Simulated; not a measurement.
Two structures, one formula

The two ends of one reaction step of C2H8OSi, closed shell (PBE0-D4/def2-TZVP).

A:

Si1  (1.421, -0.622, 0.348)
C2  (1.349, 1.288, 0.289)
H3  (-0.112, -1.719, -1.244)
O4  (-0.200, -0.849, -0.840)
C5  (-1.532, -0.645, -0.350)
H6  (0.510, -0.788, 1.570)
H7  (1.989, 1.649, 1.104)
H8  (1.770, 1.678, -0.642)
H9  (0.362, 1.735, 0.443)
H10  (-1.769, -1.375, 0.424)
H11  (-1.548, 0.354, 0.077)
H12  (-2.240, -0.706, -1.179)
(Å)

B:

```
12
angstrom
Si 0.5459 -0.1650 0.4011
C 1.6562 1.2844 0.0734
H 1.1996 -1.4486 0.0073
O -0.8270 0.0536 -0.4808
C -1.8886 -0.8689 -0.4651
H 0.2033 -0.2684 1.8508
H 2.5865 1.1872 0.6390
H 1.9063 1.3481 -0.9878
H 1.1720 2.2175 0.3692
H -1.5702 -1.8562 -0.8210
H -2.3092 -0.9824 0.5413
H -2.6747 -0.5013 -1.1273
```

Program: an electronic-structure code. Basis: def2-TZVPP. Cores are frozen in the correlated methods. B3LYP uses VWN-RPA correlation.

(1) Which structure is lower at CCSD(T), and by how much? (To be estimated.)

The T1 diagnostic stays at or below 0.012.

Answers

(1) Computed: B, by 60.22 kcal/mol (electronic energy, against the other). By their contacts, A is C₂H₈OSi ([CH3][OH][SiH][CH3]) and B is C₂H₈OSi (CO[SiH2]C).

All methods give the same order:

```
      method  E(B) − E(A) (kcal/mol)
       SPW92                  -56.57
      PBE-D4                  -56.60
     BLYP-D4                  -57.34
   r2SCAN-D4                  -62.61
      B97M-V                  -60.54
     PBE0-D4                  -59.66
    B3LYP-D4                  -60.05
  r2SCAN0-D4                  -63.49
    BHLYP-D4                  -63.42
CAM-B3LYP-D4                  -62.00
     wB97X-V                  -62.33
     wB97M-V                  -59.00
      B2PLYP                  -61.98
    PBE-QIDH                  -63.03
  RPA on PBE                  -58.66
          HF                  -67.23
         MP2                  -63.23
        CCSD                  -61.13
     CCSD(T)                  -60.22
```

Labels in which every atom is bracketed show which atoms are joined, not bond orders.

For scale, one of the runs: CCSD(T)/def2-TZVPP, 247 basis functions (an equivalent command: `dft run in.yaml --threads 4`). The run took 95 s on 4 CPU threads (shared host), with 5.1 GiB of host memory at its peak.
